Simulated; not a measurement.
Start from `FCc1ccccc1` and change one atom or group to get `CNc1ccccc1`.

PBE0-D4/def2-TZVP geometries, multiplicity 1. Each molecule was computed in one conformer, which needn't be the lowest.

```tsv
property	`FCc1ccccc1`
HOMO–LUMO gap (PBE/def2-TZVPP) / eV	4.90
HOMO energy (B3LYP/def2-TZVPP) / eV	-6.98
size of the dipole moment (ωB97M-V/def2-TZVPP) / D	1.56
HOMO–LUMO gap (B3LYP/def2-TZVPP) / eV	6.39
HOMO–LUMO gap (PBE0/def2-TZVPP) / eV	6.80
HOMO energy (PBE0/def2-TZVPP) / eV	-7.19
```

Task: What does the change do to each property? (Best estimate.)

Result: Computed: 
| property | `CNc1ccccc1` | shift |
| --- | --- | --- |
| HOMO–LUMO gap (PBE/def2-TZVPP) / eV | 3.81 | -1.09 |
| HOMO energy (B3LYP/def2-TZVPP) / eV | -5.50 | 1.48 |
| size of the dipole moment (ωB97M-V/def2-TZVPP) / D | 1.77 | 0.21 |
| HOMO–LUMO gap (B3LYP/def2-TZVPP) / eV | 5.32 | -1.07 |
| HOMO–LUMO gap (PBE0/def2-TZVPP) / eV | 5.70 | -1.10 |
| HOMO energy (PBE0/def2-TZVPP) / eV | -5.69 | 1.50 |

With PBE0 the HOMO rises by 1.50 eV and the LUMO rises by 0.40 eV, so the gap narrows by about 1.10 eV. PBE moves the HOMO by 1.50 eV and ωB97M-V by 1.53 eV. Dipoles are sizes alone; their direction can turn.

B3LYP here is the variant with VWN-RPA as its local correlation; programs differ in this.

Positive LUMOs are unbound, so they and the gaps depend on the basis.

Wall times of runs on species here (15 to 17 atoms): PBE0-D4/def2-TZVPP single point (2 runs), 4.2 to 12 s each on 2 to 4 threads, plus one NVIDIA H100 GPU for one of the runs; PBE0-D4/def2-TZVP vibrational analysis, 10 min on 4 threads. They ran on AMD EPYC 7R13 or Arm Neoverse V1. The hosts and some GPUs were shared, so the times are rough. The program was a development build.
